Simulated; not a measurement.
Md IV, 98 electrons, occupied as [Hg] 5f12 6p4 6d2 (not the ground configuration). Calculated with a radial shooting solver on a logarithmic mesh with Libxc functionals: scalar-relativistic Kohn-Sham, BLYP, spin-unpolarised, spherical densities, finite nucleus; Fermi nuclear charge, rms radius 5.89 fm (estimated from 0.836 A^(1/3) + 0.57 fm).

Normalised radial functions P(r) = r R(r), r in bohr:

r               6d       7p
0.0006444   0.0000   0.0007
0.0009385   0.0000   0.0013
0.001378    0.0000   0.0023
0.002007    0.0001   0.0041
0.002946    0.0002   0.0073
0.004291    0.0006   0.0128
0.0063      0.0016   0.0219
0.009176    0.0042   0.0356
0.01347     0.0106   0.0542
0.01962     0.0250   0.0719
0.02881     0.0548   0.0751
0.04195     0.1029   0.0417
0.06159     0.1557  -0.0370
0.08971     0.1531  -0.1030
0.1317      0.0187  -0.0475
0.1918     -0.1845   0.1095
0.2816     -0.1819   0.1026
0.4102      0.1439  -0.1389
0.6022      0.3465  -0.1576
0.877       0.0066   0.1910
1.288      -0.5445   0.3212
1.875      -0.7616  -0.0772
2.753      -0.5570  -0.5670
4.01       -0.2228  -0.5650
5.887      -0.0370  -0.2101
8.575      -0.0019  -0.0261

6d: eigenvalue -26.287 eV, 3 radial nodes at r = 0.136, 0.356, 0.881 bohr, <r> = 2.20 bohr, 90 % of the charge inside 3.26 bohr. 7p (empty): eigenvalue -18.805 eV, 5 radial nodes at r = 0.0524, 0.148, 0.335, 0.727, 1.78 bohr, <r> = 3.56 bohr, 90 % of the charge inside 5.02 bohr.

Timing: the calculation behind this took 0.68 s on one thread (processor not recorded).
